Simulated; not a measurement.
A set of 12 reactions (ligand exchange), with CCSD(T)/CBS values in kJ/mol:

```json
{"reaction": "`N[SiH2][S][AlH2]` + `OBF` → `N[SiH2]OBF` + `[AlH2][SH]`", "ΔE": "-33.1"}
{"reaction": "`[Cl][GaH][GeH3]` + `OPO` → `O[P](O)[GeH3]` + `[Cl][GaH2]`", "ΔE": "40.2"}
{"reaction": "`NCB(O)Cl` + `BS` → `BSB(O)Cl` + CH₃NH₂", "ΔE": "-41.1"}
{"reaction": "`O[SiH2][SiH2]Br` + `O[SiH2][SiH3]` → `O[SiH2]O[SiH2][SiH3]` + `[SiH3]Br`", "ΔE": "-135.6"}
{"reaction": "`O=[C]([SiH3])[SnH3]` + `[GeH3][SeH]` → `[SiH3][Se][GeH3]` + `O=[CH][SnH3]`", "ΔE": "-81.1"}
{"reaction": "`BBO` + `[OH][SnH3]` → `OB[O][SnH3]` + BH₃", "ΔE": "-175.1"}
{"reaction": "`[CH3][GaH][N]=C=O` + NH₃ → `[CH3][GaH][NH2]` + `N=C=O`", "ΔE": "44.3"}
{"reaction": "`[BH2][Ga]([OH])[F]` + `O[SiH]([SiH3])Cl` → `BO[SiH]([SiH3])Cl` + `[OH][GaH][F]`", "ΔE": "-131.2"}
{"reaction": "`[NH2][AlH][BH]F` + `OCS` → `FBOCS` + `[NH2][AlH2]`", "ΔE": "-198.1"}
{"reaction": "`N[SiH2][S][AlH2]` + PH₃ → `N[SiH2]P` + `[AlH2][SH]`", "ΔE": "58.1"}
{"reaction": "`[NH2][Al]([OH])[SiH2]Cl` + `CN[SiH2]Cl` → `CN([SiH2]Cl)[SiH2]Cl` + `[NH2][AlH][OH]`", "ΔE": "-62.7"}
{"reaction": "`OC[SiH2]CCl` + H₂Se → `OC[SiH2][SeH]` + `CCl`", "ΔE": "-69.2"}
```

Calculated with an electronic-structure code (gas phase, PBE0-D4/def2-TZVP geometries, no zero-point term in ΔE). CCSD(T)/CBS adds triple-zeta CCSD(T) − MP2 to the extrapolated MP2 energy (def2 sets, frozen cores). This one scheme is used for every species. Functionals use def2-TZVPP. B3LYP here is the variant with VWN-RPA as its local correlation; programs differ in this. def2 core potentials past Kr. For Br, Ga, Ge, Se, Sn outer-core shells are correlated without core-valence functions, which leaves a few kJ/mol of doubt a bond. Scalar relativity is left out up to krypton. Each species was taken in one conformer, which may not be the lowest.

**Question.** Give the mean, mean absolute and largest difference (level minus CCSD(T)/CBS, kJ/mol) for: PBE-D4, B3LYP-D4, ωB97M-V, B2PLYP, PBE, r2SCAN, HF/def2-TZVPP, MP2/def2-TZVPP, SCS-MP2/def2-TZVPP, CCSD/def2-TZVPP, MP2/def2-QZVPP, SCS-MP2/def2-QZVPP, HF/CBS(def2), MP2/CBS(def2). (Estimate.)

**Answer.** The calculation gave: 
| level | mean | mean absolute | largest |
| --- | --- | --- | --- |
| PBE-D4 | 7.2 | 10.5 | 28.4 |
| B3LYP-D4 | 0.2 | 3.4 | 8.4 |
| ωB97M-V | -0.8 | 3.0 | -7.0 |
| B2PLYP | -1.3 | 3.1 | -7.5 |
| PBE | 7.8 | 11.2 | 29.0 |
| r2SCAN | 0.6 | 4.3 | 8.0 |
| HF/def2-TZVPP | -6.2 | 10.9 | -26.1 |
| MP2/def2-TZVPP | -3.7 | 5.6 | -11.5 |
| SCS-MP2/def2-TZVPP | -3.6 | 5.4 | -11.9 |
| CCSD/def2-TZVPP | -0.7 | 3.3 | -7.2 |
| MP2/def2-QZVPP | -3.7 | 5.4 | -11.3 |
| SCS-MP2/def2-QZVPP | -3.7 | 5.1 | -11.4 |
| HF/CBS(def2) | -7.1 | 11.6 | -29.1 |
| MP2/CBS(def2) | -3.3 | 5.1 | -10.4 |

The largest T1 diagnostic in the set is 0.018, for `N=C=O` (customary mark 0.02).

CCSD(T)/CBS is a level of theory with its own doubt, and the functionals carry their triple-zeta basis error, so these figures describe this set and don't rank the functionals.

Wall-clock times of runs on species here (3 to 13 atoms): PBE-D4/def2-TZVPP single point (46 runs), 0.5 to 6 s each on 2 to 4 threads, plus one NVIDIA H100 GPU for one of the runs; B3LYP-D4/def2-TZVPP single point (46 runs), 0.55 to 9 s each on 2 to 4 threads, plus one NVIDIA H100 GPU for one of the runs; wB97M-V/def2-TZVPP single point (46 runs), 1.5 to 20 s each on 2 to 4 threads, plus one NVIDIA H100 GPU for one of the runs; MP2/def2-QZVPP single point (32 runs), 4.7 to 32 s each on 2 to 4 threads, plus one NVIDIA H100 GPU for one of the runs; CCSD(T)/def2-QZVPP single point (14 runs), 4.5 s to 1.9 min each on 2 to 4 threads, plus one NVIDIA H100 GPU for one of the runs; PBE0-D4/def2-TZVP vibrational analysis (39 runs), 3.5 s to 5.4 min each on 2 to 4 threads. They ran on various AMD EPYC, Arm Neoverse and Intel Xeon processors (where recorded). Some hosts and some GPUs were shared with other jobs. The program was a development build.
